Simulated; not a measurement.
Values are calculated unless marked as measured or tabulated.
Mg3+, 9 electrons, occupied as [He] 2s1.5 2p5.5 (fractional occupations, a model configuration). Level of theory: scalar-relativistic Kohn-Sham, BLYP, spin-polarised, spherical densities, finite nucleus; open shells are filled with parallel spins first; Fermi nuclear charge, rms radius 3.057 fm (a radial shooting solver on a logarithmic mesh with Libxc functionals).

Normalised radial functions P(r) = r R(r), r in bohr:

```
   r/bohr * 2p up (the largest magnitude, 1.2, reaches the edge; | marks zero)
 0.005097 *
 0.005656 *
 0.006225 *
 0.006908 *
 0.007665 *
 0.008437 *
 0.009362 *
  0.01039 *
  0.01143 *
  0.01269 *
  0.01397 *
   0.0155 |*
   0.0172 |*
  0.01893 |*
    0.021 |*
   0.0233 |*
  0.02565 |*
  0.02846 | *
  0.03133 | *
  0.03477 |  *
  0.03858 |  *
  0.04246 |   *
  0.04712 |   *
  0.05186 |    *
  0.05755 |     *
  0.06386 |      *
  0.07029 |        *
  0.07799 |         *
  0.08654 |           *
  0.09526 |             *
   0.1057 |               *
   0.1164 |                 *
   0.1291 |                    *
   0.1433 |                       *
   0.1577 |                          *
    0.175 |                             *
   0.1942 |                                 *
   0.2137 |                                    *
   0.2371 |                                        *
    0.261 |                                           *
   0.2896 |                                              *
   0.3214 |                                                 *
   0.3538 |                                                   *
   0.3925 |                                                     *
   0.4321 |                                                      *
   0.4794 |                                                      *
    0.532 |                                                     *
   0.5856 |                                                    *
   0.6498 |                                                 *
    0.721 |                                             *
   0.7936 |                                          *
   0.8806 |                                     *
   0.9694 |                                *
    1.076 |                           *
    1.193 |                      *
    1.314 |                 *
    1.458 |             *
    1.617 |         *
     1.78 |      *
    1.976 |    *
    2.175 |  *
    2.413 | *
```

2p up: eigenvalue -97.222 eV, 0 radial nodes, <r> = 0.641 bohr, 90 % of the charge inside 1.08 bohr.

Time and hardware: the run behind this took 0.12 s on one thread of Arm Neoverse V2. The host was shared with other jobs, which can slow a run.
